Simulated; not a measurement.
**Match the barriers**

Saddle point of C$_{4}$H$_{12}$Cl$_{2}$N$_{2}$Zr, closed shell (C₄H₁₂Cl₂N₂Zr ([CH3][N]([CH3])[Zr]([Cl])([Cl])[N]([CH3])[CH3]) → C₂H₅Cl₂NZr ([CH3][N]1[CH2][Zr]1([Cl])[Cl]) + C₂H₇N (CNC) (still joined by a long Zr–N bond); bonds formed: Zr1–C7, N2–H8; bonds broken: C7–H8; bonds weakened to dative contacts: Zr1–N2), PBE0-D4/def2-TZVP structure:

```
21
angstrom
Zr -1.0244 -0.8154 -0.1700
N -0.5642 1.1626 0.7220
C -1.4105 2.3142 0.4766
C 0.1214 1.2194 1.9986
N 0.5601 -1.5900 -1.0119
C 1.2897 -2.6669 -1.6123
C 1.1402 -0.2738 -0.8795
H 0.3478 0.7304 -0.1453
Cl -2.7003 -0.4931 -1.8168
Cl -1.6328 -2.2545 1.6137
H -1.8416 2.2681 -0.5259
H -0.8331 3.2449 0.5532
H -2.2384 2.3751 1.1949
H 0.8353 0.3932 2.0816
H -0.5731 1.1380 2.8430
H 0.6824 2.1576 2.1042
H 1.5548 -2.4323 -2.6510
H 0.6884 -3.5781 -1.6074
H 2.2201 -2.8650 -1.0649
H 1.3302 0.2215 -1.8409
H 2.0482 -0.2560 -0.2618
```

Program: an electronic-structure code. Basis: def2-TZVPP, with def2-QZVPP for the basis limit. Cores are frozen in the correlated methods. Core potentials replace the inner electrons of the atoms past krypton. Extrapolation: Hartree–Fock as exp(−7.88 √X), correlation as X^−2.97. Four methods, as single points on the PBE0-D4 structures, gave these electronic barriers from the start structure: 36.58, 39.63, 47.26, 55.72 kcal/mol.

Task: The methods were, in alphabetical order, BHLYP-D4, HF, PBE-D4, r2SCAN-D4. Which gave which? (Judge from chemistry; the calculation decides.)

Result: Computed: PBE-D4 36.58; r2SCAN-D4 39.63; BHLYP-D4 47.26; HF 55.72 kcal/mol. For comparison, CCSD(T) at an estimated basis limit (MP2 extrapolated from triple and quadruple zeta, plus CCSD(T) − MP2 in triple zeta) gives 41.88 kcal/mol.

T1 diagnostic: at most 0.016.

Labels in which every atom is bracketed show which atoms are joined, not bond orders.

For scale, one of the runs: CCSD(T)/def2-TZVPP, 494 basis functions (an equivalent command: `dft run in.yaml --threads 6 --backend cuda`). Hardware: 6 CPU threads and a share of one NVIDIA H100, shared host. Wall time 8.6 min; peak host memory 2.6 GiB.
